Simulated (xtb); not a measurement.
xtb input:

```bash
xtb mol.xyz --gfn 1 --sp --chrg 2 --uhf 0
```
mol.xyz:
```
2

O     -0.00000000    -0.00000000    -0.51622979
O      0.00000000     0.00000000     0.51622979
```

Question: Which total energy does the run end on?

Answer: -7.23319 Eh (GFN1-xTB).
